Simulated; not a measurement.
Cartesian coordinates (Å):
```xyz
26

Ge     0.0317    -0.6675    -0.5320
Ge    -0.0675    -2.6567    -2.8256
Ge    -2.1890    -0.5098    -2.6043
Ge    -2.1392    -2.7958    -0.6236
O      0.9114    -1.6735    -1.7158
O     -1.0795     0.3375    -1.5081
O     -1.0328    -1.8038     0.3476
O     -3.1026    -1.6496    -1.5867
O     -1.1128    -3.6615    -1.7929
O     -1.1598    -1.5185    -3.6501
H      0.7686    -3.4759    -3.7919
H     -3.0875     0.4270    -3.3913
H     -2.9972    -3.7301     0.2102
C      1.1374     0.3708     0.6386
C      0.3063     1.1592     1.6500
C      1.1441     1.9695     2.6363
C      1.9711     3.0761     2.0000
H      1.8275    -0.3282     1.1387
H      1.7469     1.0271    -0.0019
H     -0.3799     1.8350     1.1106
H     -0.3361     0.4605     2.2106
H      0.4647     2.4083     3.3861
H      1.8057     1.2842     3.1957
H      2.5096     3.6596     2.7617
H      2.7261     2.6805     1.3027
H      1.3331     3.7751     1.4352
```
Charge 0, spin multiplicity 1.

Q: What HOMO, HOMO–LUMO gap, total energy, LUMO and dipole moment does CAM-B3LYP-D3(BJ)/def2-SVP // PBE0-D3(BJ)/def2-SVP run with an electronic-structure code give?

A: 
| Item | Result |
|---|---|
| HOMO | -9.93 eV |
| HOMO–LUMO gap | 11.03 eV |
| total energy | -8918.1099 Ha |
| LUMO | 1.10 eV |
| dipole moment | 1.56 D |
